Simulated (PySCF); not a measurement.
Compounds:
1. `N[SiH2][Si@@H](P)C(F)(F)F`, CH₇F₃NPSi₂
2. 5-hexyn-2-one (O=C(CCC#C)C, C₆H₈O)
3. SMILES [SiH3]c1n(C)cpc1[SiH3], C₄H₁₀NPSi₂
4. `InChI=1S/C3H6N2Si/c1-3(2-4)6-5/h1,5-6H2`
5. `[C@@H]1(C=C)C=COC1`, C₆H₈O
6. SMILES C=CC1=C(C)N(CC)N=N1, C₇H₁₁N₃
7. SMILES C=CCn1cnnc1CC, C₇H₁₁N₃

- GFN2-xTB structure
- shielding tensors at PBE0/pcSseg-1 (GIAO)
- code: PySCF 2.14.0 with density-fitted response routines
- fast rotation and ring inversion assumed for equivalent nuclei, no solvent, relativity neglected, a single conformation

δ = σ(ref) − σ, references computed at the same level: $^{1}$H (σref 31.72), $^{13}$C (σref 186.93) against TMS. Shifts are as computed. Against solution values, carbons near 30 ppm lie about +3 ppm off and those near 130 ppm about +5 ppm. Of 1211 compounds with measured shifts, 218 miss one by over three times the rms of a fit or turn the order of signals round; such compounds aren't used in these exercises. OH and NH positions are gas-phase values without hydrogen bonding to other molecules.

Question: Which show a $^{13}$C signal above 185 ppm?

Answer: 2 (210.6: ketone carbonyl carbon).

Question: Which show a $^{13}$C signal between 60 and 100 ppm?

Answer: 2 (88.6, 75.4: alkyne carbon, terminal alkyne carbon); 5 (77.1: sp3 CH2 bonded to O).

Question: Which give exactly 3 $^{13}$C signals?

Answer: 4 (δ 154.3, 126.4, 123.6).

Time and hardware: 7 timed runs behind this (PBE0/pcSseg-1 NMR shielding; inputs of 12 to 21 atoms) took 15 to 48 s of wall time each (median 39 s), on one thread of various Arm Neoverse and Intel Xeon processors (where recorded). Some hosts were shared, so the times are rough.
